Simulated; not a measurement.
Ideal-gas functions of BH$_{4}$NSSi (`SB1N[SiH2]1`) at 298.15 K and 1 bar, from a frequency run at PBE0-D4/def2-TZVP.

Molar mass 89.0 g/mol, point group Cs (symmetry number 1), electronic degeneracy 1, moments of inertia 31.61, 230.737, 256.389 u Å². Harmonic wavenumbers (cm⁻¹, unscaled): 220, 234, 367, 436, 553, 608, 655, 656, 759, 785, 936, 977, 1040, 1418, 2220, 2229, 2673, 3606.

Use S(trans) = R[1.5 ln M + 2.5 ln T − 1.1517]; rotational temperatures θ = 24.2544 K / I; S(rot) = R[ln(√π/σ · √(T³/θAθBθC)) + 1.5]; for each mode x = 1.438777 ν̃/T, S = R[x/(eˣ − 1) − ln(1 − e⁻ˣ)] and H = RT x/(eˣ − 1); 1 cm⁻¹ = 0.0119627 kJ/mol; R = 8.31446 J/(mol·K).

Problem. By hand: the entropy, in J/(mol·K).

Solution. Translation 164.8. Rotation: θ = 0.7673, 0.1051, 0.0946 K, giving 108.6. Vibration, mode by mode: 8.20, 7.73, 4.57, 3.51, 2.25, 1.82, 1.52, 1.52, 1.02, 0.92, 0.51, 0.43, 0.33, 0.07, 0.00, 0.00, 0.00, 0.00, in all 34.4. Electronic 0.0. Sum 307.8 J/(mol·K).

Problem. By hand: H − E and G − E in kJ/mol, counted from the electronic energy.

Solution. Zero-point energy ½ × 20372 × 0.0119627 = 121.9; thermal vibration 6.7; translation, rotation and pV give 4 RT = 9.9. H − E = 138.5 kJ/mol, and G − E = 138.5 − 298.15 × 307.8/1000 = 46.7 kJ/mol.

Vibration gives 11 % of the entropy. The sum counts one conformer and one mirror image; others add a mixing term.

Wall times of runs on this molecule (8 atoms): PBE0-D4/def2-TZVP relaxation, 20 s; PBE0-D4/def2-TZVP vibrational analysis, 73 s. They ran on 2 threads of Intel Xeon Platinum 8488C. The hosts were shared with other jobs. The program was a development build.
